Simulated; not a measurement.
Initial-state core-level shifts of neutral mendelevium when its valence configuration changes from [Rn] 5f13 7s2. Calculated with a radial shooting solver on a logarithmic mesh with Libxc functionals: Dirac Kohn-Sham, PBE, spin-unpolarised, spherical densities, finite nucleus; open shells are shared between the two j in proportion to 2j + 1; Fermi nuclear charge, rms radius 5.89 fm (estimated from 0.836 A^(1/3) + 0.57 fm). Shifts are changes of the shell-averaged eigenvalues in eV (positive: less bound); the change of the density at the nucleus, which sets a Mossbauer isomer shift, is in e/bohr^3, on a base of 1.328e+07.

valence               1s      3d      6s      6p  density at nucleus
5f12 6d1 7s2      -5.685  -6.245  -4.394  -3.470                +306
5f13 7s1 7p1      -1.902  -1.865  -1.932  -1.912                -238
5f13 6d1 7s1      -0.328  -0.281  -0.217  -0.251                -269
5f13.5 7s1.5      +2.730  +2.976  +2.339  +1.911                -263
5f13 7s1.5 7p0.5  -0.989  -0.971  -1.004  -0.996                -111
5f12.5 6d0.5 7s2  -2.904  -3.168  -2.320  -1.867                +153
5f13 6d0.5 7s1.5  -0.179  -0.156  -0.124  -0.141                -134
5f12 7s2 7p1      -8.189  -8.777  -7.035  -5.991                +407

Timing: 9 timed runs behind this took 0.2 to 0.28 s of wall time each (median 0.21 s), on one thread of Arm Neoverse V2. The hosts were shared with other jobs, which can slow a run.
